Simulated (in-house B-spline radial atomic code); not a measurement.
# Binding energies in Sg8+

NIST's tabulated ground configuration is [Rn] 5f12; each binding energy is the energy of the ion with one electron taken from that subshell, relaxed, less that of the parent. Method: Dirac-Hartree-Fock, average of configuration, Fermi nucleus of rms radius 5.96664 fm. Calculated with a radial B-spline atomic code at the basis-set limit. Energies include first-order Breit, QED and recoil terms.

```json
{"subshell": "1s", "X-ray name": "K", "binding energy (eV)": "164867", "-ε (eV)": "166214.3", "relaxation (eV)": "118.8"}
{"subshell": "2p1/2", "X-ray name": "L2", "binding energy (eV)": "31918", "-ε (eV)": "32187.2", "relaxation (eV)": "77.0"}
{"subshell": "2p3/2", "X-ray name": "L3", "binding energy (eV)": "24049.1", "-ε (eV)": "24210.5", "relaxation (eV)": "67.0"}
{"subshell": "3d3/2", "X-ray name": "M4", "binding energy (eV)": "5767.9", "-ε (eV)": "5823.1", "relaxation (eV)": "40.5"}
{"subshell": "3d5/2", "X-ray name": "M5", "binding energy (eV)": "5426.3", "-ε (eV)": "5475.4", "relaxation (eV)": "38.9"}
{"subshell": "4s", "X-ray name": "N1", "binding energy (eV)": "2576.8", "-ε (eV)": "2606.4", "relaxation (eV)": "18.7"}
{"subshell": "4p1/2", "X-ray name": "N2", "binding energy (eV)": "2351.2", "-ε (eV)": "2380.9", "relaxation (eV)": "19.1"}
{"subshell": "4p3/2", "X-ray name": "N3", "binding energy (eV)": "1820.2", "-ε (eV)": "1840.8", "relaxation (eV)": "16.3"}
{"subshell": "4d3/2", "X-ray name": "N4", "binding energy (eV)": "1470.6", "-ε (eV)": "1490.1", "relaxation (eV)": "16.9"}
{"subshell": "4d5/2", "X-ray name": "N5", "binding energy (eV)": "1379.9", "-ε (eV)": "1397.6", "relaxation (eV)": "16.1"}
{"subshell": "5s", "X-ray name": "O1", "binding energy (eV)": "731.5", "-ε (eV)": "741.6", "relaxation (eV)": "7.2"}
{"subshell": "5p1/2", "X-ray name": "O2", "binding energy (eV)": "633.1", "-ε (eV)": "642.7", "relaxation (eV)": "7.0"}
{"subshell": "5p3/2", "X-ray name": "O3", "binding energy (eV)": "490", "-ε (eV)": "496.3", "relaxation (eV)": "5.4"}
{"subshell": "5d3/2", "X-ray name": "O4", "binding energy (eV)": "344.5", "-ε (eV)": "349.6", "relaxation (eV)": "4.8"}
{"subshell": "5d5/2", "X-ray name": "O5", "binding energy (eV)": "323.1", "-ε (eV)": "327.6", "relaxation (eV)": "4.4"}
{"subshell": "6s", "X-ray name": "P1", "binding energy (eV)": "213.4", "-ε (eV)": "215.2", "relaxation (eV)": "1.2"}
{"subshell": "6p1/2", "X-ray name": "P2", "binding energy (eV)": "176.5", "-ε (eV)": "178.1", "relaxation (eV)": "1.1"}
{"subshell": "5f", "X-ray name": "-", "binding energy (eV)": "152.6", "-ε (eV)": "155.4", "relaxation (eV)": "3.0"}
{"subshell": "6p3/2", "X-ray name": "P3", "binding energy (eV)": "144.9", "-ε (eV)": "145.7", "relaxation (eV)": "0.6"}
```

Relaxation = -ε minus the binding energy without Breit, QED and recoil terms.

Emission lines follow as differences of binding energies, with λ = 12398.42 eV·Å / E:

| line | holes | energy (eV) | wavelength (Å) |
| --- | --- | --- | --- |
| K-L3 | 1s → 2p3/2 | 140817.5 | 0.088046 |
| K-L2 | 1s → 2p1/2 | 132948.6 | 0.093257 |
| L3-M5 | 2p3/2 → 3d5/2 | 18622.8 | 0.66577 |
| L2-M4 | 2p1/2 → 3d3/2 | 26150.1 | 0.47413 |
| L2-N4 | 2p1/2 → 4d3/2 | 30447.4 | 0.40721 |

Q: What screening constant σ does Moseley's law, E = (3/4)·13.6057 eV·(Z - σ)², need for K-L3?

A: σ = -11.47.

Moseley's non-relativistic formula needs a falling, then negative, screening constant for heavy elements, because relativity binds the 1s electron more strongly than the formula allows.

Q: What does it cost to remove both a 3d5/2 and a 4p1/2 electron?

A: 7848 eV, which is 70.53 eV more than the two single binding energies together.

Q: What does it cost to remove both a 2p1/2 and a 4s electron?

A: 34575 eV, which is 80.62 eV more than the two single binding energies together.

Cost: 38 timed runs behind this took 1.2 to 1.5 s of wall time each (median 1.3 s), on one thread (processor not recorded).
